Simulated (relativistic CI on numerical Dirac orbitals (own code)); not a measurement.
**Calculated levels, At XXIX**

Method of calculation: Dirac-Coulomb-Breit CI, KLI orbitals optimised for each configuration, a model potential for QED, unscaled Slater integrals (own radial code, finite nucleus).

Configurations in the expansion (outside the closed core [Ar] 3d10): 4s2.4p6.4d10.4f11, 4s2.4p6.4d10.4f10.5s, 4s2.4p6.4d10.4f9.5s2, 4s2.4p6.4d9.4f12, 4s2.4p6.4d10.4f10.5p, 4s2.4p6.4d10.4f9.5s.5p, 4s2.4p6.4d8.4f13, 4s2.4p6.4d10.4f9.5p2, 4s2.4p6.4d10.4f10.5d, 4s2.4p5.4d10.4f12, 4s2.4p6.4d9.4f10.5s2, 4s2.4p6.4d9.4f11.5s, 4s2.4p6.4d10.4f10.6s, 4s.4p6.4d10.4f12, 4s2.4p4.4d10.4f13, 4s2.4p5.4d9.4f13, 4p6.4d10.4f13, 4s.4p6.4d9.4f13, 4s.4p6.4d10.4f11.5s, 4s.4p5.4d10.4f13. Levels of other configurations are missing.

The lowest level is 4s2.4p6.4d10.4f11 4I°_15/2, with 89 % of that term; Hund's rules for 4s2.4p6.4d10.4f11 give 4I° with J = 15/2, in agreement.

```
No.         Configuration  Term     J  E (cm⁻¹)    %  Lifetime (s)     jj configuration (%)
  1     4s2.4p6.4d10.4f11   4I°  15/2         0   89                           4f7/2^5 (89)
  2     4s2.4p6.4d10.4f11   2G°   9/2     30812   42                           4f7/2^5 (97)
  3     4s2.4p6.4d10.4f11   2H°  11/2     38128   55      1.75e+00             4f7/2^5 (82)
  4     4s2.4p6.4d10.4f11   2P°   3/2     47550   37                           4f7/2^5 (95)
  5     4s2.4p6.4d10.4f11   4I°  13/2     48938   97      2.49e-04     4f5/2^5 4f7/2^6 (96)
  6     4s2.4p6.4d10.4f11   2H°   9/2     74768   33      4.53e-04     4f5/2^5 4f7/2^6 (93)
  7     4s2.4p6.4d10.4f11   2D°   5/2     75919   51      1.55e-02             4f7/2^5 (70)
  8     4s2.4p6.4d10.4f11   4G°  11/2     82979   49      4.70e-04     4f5/2^5 4f7/2^6 (70)
  9     4s2.4p6.4d10.4f11   4F°   7/2     84842   82      4.08e-04     4f5/2^5 4f7/2^6 (82)
 10     4s2.4p6.4d10.4f11   4S°   3/2     89895   47      5.07e-04     4f5/2^5 4f7/2^6 (96)
 11     4s2.4p6.4d10.4f11   2G°   7/2     93457   36      1.14e-03             4f7/2^5 (59)
 12     4s2.4p6.4d10.4f11   2K°  15/2     97253   76      3.11e-04     4f5/2^5 4f7/2^6 (83)
 13     4s2.4p6.4d10.4f11   4G°   9/2    102454   62      3.08e-04     4f5/2^5 4f7/2^6 (90)
 14     4s2.4p6.4d10.4f11   2D°   5/2    114542   44      6.26e-04     4f5/2^5 4f7/2^6 (71)
 15     4s2.4p6.4d10.4f11   2P°   1/2    115793   86      4.21e-04     4f5/2^5 4f7/2^6 (97)
 16     4s2.4p6.4d10.4f11   2H°  11/2    116871   50      1.48e-04     4f5/2^4 4f7/2^7 (77)
 17     4s2.4p6.4d10.4f11   2K°  13/2    121838   55      1.14e-03     4f5/2^5 4f7/2^6 (89)
 18     4s2.4p6.4d10.4f11   4F°   3/2    127361   30      2.89e-04     4f5/2^5 4f7/2^6 (70)
 19     4s2.4p6.4d10.4f11   4I°   9/2    128877   42      1.81e-04     4f5/2^4 4f7/2^7 (79)
 20     4s2.4p6.4d10.4f11   4G°   5/2    130800   46      4.55e-04     4f5/2^5 4f7/2^6 (88)
 21     4s2.4p6.4d10.4f11   4D°   7/2    132951   74      5.78e-04     4f5/2^5 4f7/2^6 (76)
 22     4s2.4p6.4d10.4f11   2I°  11/2    133574   55      4.18e-04     4f5/2^5 4f7/2^6 (90)
 23     4s2.4p6.4d10.4f11   2L°  17/2    138095  100      4.16e-03    4f5/2^5 4f7/2^6 (100)
 24     4s2.4p6.4d10.4f11   4G°   7/2    152164   47      2.59e-04     4f5/2^4 4f7/2^7 (91)
 25     4s2.4p6.4d10.4f11   2D°   5/2    154180   45      1.64e-04     4f5/2^4 4f7/2^7 (92)
 26     4s2.4p6.4d10.4f11   4D°   3/2    160493   31      1.79e-04     4f5/2^4 4f7/2^7 (73)
 27     4s2.4p6.4d10.4f11   2H°   9/2    161042   80      6.80e-04     4f5/2^5 4f7/2^6 (79)
 28     4s2.4p6.4d10.4f11   2I°  13/2    166312   55      2.49e-04     4f5/2^4 4f7/2^7 (85)
 29     4s2.4p6.4d10.4f11   2D°   3/2    180383   41      1.86e-04     4f5/2^4 4f7/2^7 (84)
 30     4s2.4p6.4d10.4f11   2L°  15/2    186082   86      2.37e-04     4f5/2^4 4f7/2^7 (93)
 31     4s2.4p6.4d10.4f11   2H°   9/2    186316   49      1.02e-04     4f5/2^3 4f7/2^8 (86)
 32     4s2.4p6.4d10.4f11   4D°   5/2    188597   45      1.49e-04     4f5/2^4 4f7/2^7 (89)
 33     4s2.4p6.4d10.4f11   4D°   1/2    190273   86      2.19e-04     4f5/2^4 4f7/2^7 (97)
 34     4s2.4p6.4d10.4f11   2F°   7/2    192744   56      8.55e-05     4f5/2^4 4f7/2^7 (81)
 35     4s2.4p6.4d10.4f11   2H°  11/2    195893   54      2.28e-04     4f5/2^4 4f7/2^7 (97)
 36     4s2.4p6.4d10.4f11   2G°   7/2    205344   82      5.76e-04     4f5/2^5 4f7/2^6 (83)
 37     4s2.4p6.4d10.4f11   2D°   3/2    235946   61      9.35e-05     4f5/2^3 4f7/2^8 (85)
 38     4s2.4p6.4d10.4f11   2F°   5/2    240106   73      1.88e-04     4f5/2^5 4f7/2^6 (52)
 39     4s2.4p6.4d10.4f11   2G°   9/2    240628   84      1.92e-04     4f5/2^4 4f7/2^7 (79)
 40     4s2.4p6.4d10.4f11   2F°   5/2    289429   88      6.55e-05     4f5/2^3 4f7/2^8 (52)
 41     4s2.4p6.4d10.4f11   2F°   7/2    312653   91      1.03e-04     4f5/2^4 4f7/2^7 (89)
 42  4s2.4p6.4d10.4f10.5s    6I  17/2    933392   75      1.67e-04          4f7/2^4 5s (82)
 43  4s2.4p6.4d10.4f10.5s    4I  15/2    951237   41      1.10e-05          4f7/2^4 5s (81)
 44  4s2.4p6.4d10.4f10.5s    4G  11/2    979231   42      2.51e-06          4f7/2^4 5s (86)
 45  4s2.4p6.4d10.4f10.5s    6I  15/2    986574   59      2.18e-05  4f5/2^5 4f7/2^5 5s (81)
 46  4s2.4p6.4d10.4f10.5s    6I  13/2    987236   60      2.03e-05  4f5/2^5 4f7/2^5 5s (54)
 47  4s2.4p6.4d10.4f10.5s    2G   9/2    990160   23      3.15e-06          4f7/2^4 5s (85)
 48  4s2.4p6.4d10.4f10.5s    4P   5/2    990736   27      3.33e-06          4f7/2^4 5s (91)
 49  4s2.4p6.4d10.4f10.5s    2D   3/2    997054   30      1.84e-06          4f7/2^4 5s (95)
 50  4s2.4p6.4d10.4f10.5s    6I  11/2    999881   39      6.18e-06          4f7/2^4 5s (44)
 51  4s2.4p6.4d10.4f10.5s    4I  13/2   1001351   43      1.11e-05  4f5/2^5 4f7/2^5 5s (59)
 52  4s2.4p6.4d10.4f10.5s    6F   9/2   1007784   44      3.67e-06          4f7/2^4 5s (65)
 53  4s2.4p6.4d10.4f10.5s    4H   7/2   1013991   29      5.38e-06          4f7/2^4 5s (51)
 54  4s2.4p6.4d10.4f10.5s    4K  17/2   1015738   38      4.06e-05  4f5/2^5 4f7/2^5 5s (71)
 55  4s2.4p6.4d10.4f10.5s    4F   9/2   1017762   28      2.33e-06          4f7/2^4 5s (59)
 56  4s2.4p6.4d10.4f10.5s    6F   7/2   1020135   35      2.28e-06          4f7/2^4 5s (48)
 57  4s2.4p6.4d10.4f10.5s    6F  11/2   1023793   35      6.20e-06  4f5/2^5 4f7/2^5 5s (71)
 58  4s2.4p6.4d10.4f10.5s    4I  15/2   1024690   24      6.93e-06  4f5/2^5 4f7/2^5 5s (82)
 59  4s2.4p6.4d10.4f10.5s    6G  13/2   1025928   53      3.68e-05  4f5/2^5 4f7/2^5 5s (71)
 60  4s2.4p6.4d10.4f10.5s    6S   5/2   1025976   43      5.91e-06  4f5/2^5 4f7/2^5 5s (66)
 61  4s2.4p6.4d10.4f10.5s    4F   9/2   1028316   25      2.69e-06  4f5/2^5 4f7/2^5 5s (58)
 62  4s2.4p6.4d10.4f10.5s    6F   7/2   1033400   19      2.18e-06  4f5/2^5 4f7/2^5 5s (65)
 63  4s2.4p6.4d10.4f10.5s    4G   9/2   1033827   20      1.77e-06  4f5/2^5 4f7/2^5 5s (82)
 64  4s2.4p6.4d10.4f10.5s    4D   1/2   1035562   46      2.36e-06  4f5/2^5 4f7/2^5 5s (91)
 65  4s2.4p6.4d10.4f10.5s    6G  11/2   1037650   50      1.34e-05  4f5/2^5 4f7/2^5 5s (74)
 66  4s2.4p6.4d10.4f10.5s    6F   3/2   1038808   25      2.30e-06  4f5/2^5 4f7/2^5 5s (56)
 67  4s2.4p6.4d10.4f10.5s    4L  19/2   1039228   83      4.99e-05  4f5/2^5 4f7/2^5 5s (99)
 68  4s2.4p6.4d10.4f10.5s    4F   7/2   1042058   39      2.66e-06  4f5/2^5 4f7/2^5 5s (82)
 69  4s2.4p6.4d10.4f10.5s    4G  11/2   1042516   42      4.95e-06  4f5/2^5 4f7/2^5 5s (46)
 70  4s2.4p6.4d10.4f10.5s    4F   5/2   1045095   33      1.89e-06  4f5/2^5 4f7/2^5 5s (83)
```

Energies count from the lowest computed level; ° marks odd parity; lifetimes are radiative, by E1, M1, E2, M2 decay to levels of this space only; some are left blank where a channel outside the calculation adds to the decay or the decay crosses a small, uncertain gap. Filled j subshells are mostly left out of the jj labels.

The mean weight of the leading LS term, summed over parents, in these 70 levels is 52 %, and that of the leading jj configuration (from the same eigenvectors) 79 %, so jj coupling describes them better and the LS labels are nominal.

At this charge energies of transitions that change n are usually good to better than 1 %, and those within a shell (Δn = 0) to a few per cent. Terms inside the open d or f shell come out 10 to 20 % too wide with unscaled integrals.

LS names give the leading component of a level, which can be under half, so a name can repeat, a term be missing and a line seem to break the LS rules.

Timing: the run behind this took 16 s on one thread (processor not recorded).
